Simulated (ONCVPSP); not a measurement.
## What the settings do to the ONCV potential of americium

Base potential:

- Element: Am (Z = 95)
- Generator: ONCVPSP 4.0.1
- Type: optimised norm-conserving Vanderbilt (ONCV)
- Functional: PBE
- Relativity: non-relativistic
- Frozen core: [Xe] 4f14 5d10
- Valence charge: 17
- Reference configuration: 5f7 6s2 6p6 6d1 7s1
- Partial waves: 6s+7s: rc 3.05 bohr, ncon 4, nbas 7, qcut 3.5 1/bohr, 2 projectors; 6p: rc 2.60 bohr, ncon 3, nbas 8, qcut 4.2 1/bohr, 3 projectors, debl 3.9 Ha; 6d: rc 3.30 bohr, ncon 3, nbas 7, qcut 4.8 1/bohr, 3 projectors, debl 1.9 Ha; 5f: rc 1.05 bohr, ncon 4, nbas 8, qcut 10.7 1/bohr, 2 projectors, debl 3.6 Ha
- Local potential: polynomial inside 0.85 bohr (lpopt 5, dvloc0 0 Ha)
- Core correction: polynomial model core, fcfact 0.7

All-electron outer shells of the reference configuration (PBE, non-relativistic, ld1.x):

```tsv
shell	level (eV)	outermost node (bohr)	outermost maximum (bohr)
5d	-114.19	0.41	0.75
6s	-34.09	0.84	1.47
6p	-19.79	0.88	1.62
5f	-7.56	0.40	0.91
7s	-2.64	1.97	4.30
6d	-1.61	1.00	2.36
```

Cutoffs, loose and tight: the cutoffs (Ha) at which the residual kinetic energy of the hardest occupied pseudo-wave falls to 1 and 0.1 mHa per electron. They do not see the model core or the augmentation charge, which bear on the density cutoff. Test errors are all-electron minus pseudo excitation energies from the reference, over the configurations 5f7 6s2 6p6 6d0 7s2; 5f7 6s2 6p6 6d0 7s1; 5f7 6s2 6p6 6d0 7s0; 5f7 6s2 6p6 6d1 7s0. A dash means not determined; rows that change the core or the reference have their own tests.

A true bound ghost makes a file unfit for plane-wave use even where its test errors are small: the radial tests pick states by their node count and pass the ghost by.

```csv
change,outcome,"cutoff, loose","cutoff, tight",bound ghosts,GHOST(+) flags above zero,largest test error (meV)
base,generated,138 Ha,237 Ha,"s, p, d",p,-4.1
f: qcut 6.9,"failed: ERROR pspot: first pseudo wave function has node, program will stop",–,–,–,–,–
f: qcut 7.8,"failed: ERROR pspot: first pseudo wave function has node, program will stop",–,–,–,–,–
f: qcut 9.2,generated,227 Ha,260 Ha,"s, p, d","p, f",-4.1
f: qcut 10.2,generated,202 Ha,245 Ha,"s, p, d, f","p, f",-4.1
f: qcut 11.9,generated,69 Ha,200 Ha,"s, p, d",p,-4.1
f: qcut 13.3,generated,74 Ha,84 Ha,"s, p, d",p,-4.1
f: qcut 14.7,generated,80 Ha,93 Ha,"s, p, d",p,-4.1
f: qcut 15.6,generated,84 Ha,98 Ha,"s, p, d",p,-4.1
```

Reading the sweep of the qcut of the f channel (base included, trends over the rows without a ghost): Bound ghosts are found at 9.2, 10.2, 10.7, 11.9, 13.3, 14.7, 15.6 1/bohr. Every judged row has one, so this setting neither creates nor removes them. The generation fails at 6.9, 7.8 1/bohr.

Timing: 9 timed runs behind this (2 unconverged or failed) lasted 3 to 9.8 s of wall time each (median 9.7 s), on one thread (processor not recorded).
